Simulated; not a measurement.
The gradient vanishes at this geometry of [SnH3]+.

```xyz
4

Sn     0.0000     0.0000     0.0000
H      0.6782    -0.4516     1.4551
H     -0.4159     1.5926    -0.2675
H     -0.2622    -1.1411    -1.1875
```
Charge +1, spin multiplicity 1.

A frequency calculation with frozen-core MP2/def2-TZVP with def2 ECPs, restricted as run follows. What does it show?

Minimum. Vibrational wavenumbers (cm⁻¹): 701, 704, 704, 2108, 2151, 2151. No other multiplicity that converged ends lower. Spin–orbit coupling is left out, which matters for heavy atoms.
